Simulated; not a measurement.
Program: an electronic-structure code.

Input file:

```yaml
accuracy: low
crystal:
  lattice:
    - [5.02, 0.0, 0.0]
    - [-3.765, 6.521171, 0.0]
    - [0.0, 0.0, 4.07122]
  atoms:
    - { symbol: Co, position: [-0.00976777, -0.01902854, 0.06372518], spin: 1.8 }
    - { symbol: Co, position: [0.13521949, 0.22835553, 0.5301949], spin: 1.8 }
    - { symbol: Co, position: [-0.07103125, 0.29648786, -0.05548102], spin: 1.8 }
    - { symbol: Co, position: [0.09336045, 0.54500119, 0.45400084], spin: 1.8 }
    - { symbol: Co, position: [-0.03121869, 0.66369291, 0.00353115], spin: 1.8 }
    - { symbol: Co, position: [0.11778163, 0.86257361, 0.55706132], spin: 1.8 }
    - { symbol: Co, position: [0.47554685, -0.00806533, 0.03156991], spin: 1.8 }
    - { symbol: Co, position: [0.5480864, 0.18557945, 0.50412183], spin: 1.8 }
    - { symbol: Co, position: [0.43674272, 0.31918998, 0.01257916], spin: 1.8 }
    - { symbol: Co, position: [0.61789968, 0.53184769, 0.44630551], spin: 1.8 }
    - { symbol: Co, position: [0.49013231, 0.66860461, -0.05014458], spin: 1.8 }
    - { symbol: Co, position: [0.65935261, 0.92201231, 0.52504756], spin: 1.8 }
    - { symbol: C, position: [0.24933111, 0.44784157, 0.18441659] }
magnetization:
  spin_polarized: true
basis:
  ecutwfc: 420.0
kpoints:
  mp_grid: { grid: [3, 2, 3] }
hamiltonian:
  xc: lda
scf:
  occupations: { method: fermi_dirac, width: 0.05 }
  lower_state_search: "off"
  max_iter: 50
md:
  timestep: 1
  n_steps: 25
  ensemble: nve
  temperature: 2100.0
  initial_velocities: maxwell_boltzmann
  seed: 901726
  temperature_schedule: [{ n_steps: 10, end_temperature: 100.0 }]
```

Launched with:

```bash
$ dft run input.yaml --threads 4 --pin off --max-ram 10240MiB --backend cpu --events-out ev --progress --plain --runs-dir out
```

Question: Does this input run?

Answer: The program refused the input.

```
Error: invalid value for `md.temperature_schedule`: only applies to ensemble: nvt_langevin, nvt_nose_hoover or npt_langevin, whose set-point it moves — drop it or switch ensemble
```

Timing: the LDA dynamics run behind this (13 atoms in its input) lasted 0.09 s of wall time on 4 threads of Intel Xeon Platinum 8488C (Sapphire Rapids), with a peak memory of 0.1 GiB. The host was shared, and the program was a development build.
